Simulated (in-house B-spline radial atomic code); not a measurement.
Ionisation energies along the 88-electron series, configuration 1s2 2s2 2p6 3s2 3p6 3d10 4s2 4p6 4d10 4f14 5s2 5p6 5d10 5f5/2(2) 6s2 6p6, as differences of self-consistent energies. Dirac energy differences include first-order Breit, QED and recoil terms. NIST's values go from ground level to ground level; the uncertainty of those that are theory runs from under 0.1 % in few-electron ions to several per cent in heavy many-electron ones. Computed with an all-electron radial atomic-structure program (B-spline basis): Dirac-Hartree-Fock, jj configuration that fills j = l - 1/2 first, finite nuclei.

A number in brackets counts the electrons of a j subshell.

| ion | configuration after | ionisation energy (eV) | IE/(q+1)² (eV) | -ε less Coulomb ΔSCF (eV) | Breit and QED recoil part (eV) | tabulated value (eV) | computed minus tabulated (eV) |
| --- | --- | --- | --- | --- | --- | --- | --- |
| Pa3+ | [Rn] 5f5/2(1) | 28.65 | 1.7906 | 1.5055 | 0.11823 | 30.9 | -2.25 |
| U4+ | [Rn] 5f5/2(1) | 45.23 | 1.809 | 1.5892 | 0.13679 | 46 | -0.77 |
| Np5+ | [Rn] 5f5/2(1) | 63.58 | 1.766 | 1.6436 | 0.15117 | 65 | -1.42 |

Cost: 6 timed runs behind this took 1.2 to 1.8 s of wall time each (median 1.3 s), on one thread (processor not recorded).
